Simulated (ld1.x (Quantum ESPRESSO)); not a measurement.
## Pseudopotential generation for Tl: PAW, Wu–Cohen, scalar-relativistic.

```json
{"Element": "Tl", "Generator": "ld1.x (Quantum ESPRESSO) 7.5", "Type": "PAW", "Functional": "Wu–Cohen", "Relativity": "scalar-relativistic", "Frozen core": "[Xe] 4f14 5d10", "Valence charge": "3", "Reference configuration": "6s2 6p1", "Partial waves": "6s (bound): rcut 1.60, rcutus 2.15 bohr; 6s channel at 4.05 Ry: rcut 1.60, rcutus 2.15 bohr; 6p (bound): rcut 2.30, rcutus 2.95 bohr; 6p channel at 3.45 Ry: rcut 2.30, rcutus 2.95 bohr", "Local potential": "all-electron potential smoothed inside 2.15 bohr (lloc = -2)", "Core correction": "Bessel-smoothed model core, default radius (core density twice the valence density)", "Augmentation charge": "BESSEL, radius 1.45 bohr"}
```

(1) Is a potential produced?

Answers

(1) No. ld1.x (Quantum ESPRESSO) 7.5 stopped with "new_paw_hamiltonian: negative rho": the spherical valence density built from the smooth waves and the augmentation charge turned negative at some radius.

The run behind this lasted 0.19 s of wall time on one thread (processor not recorded).
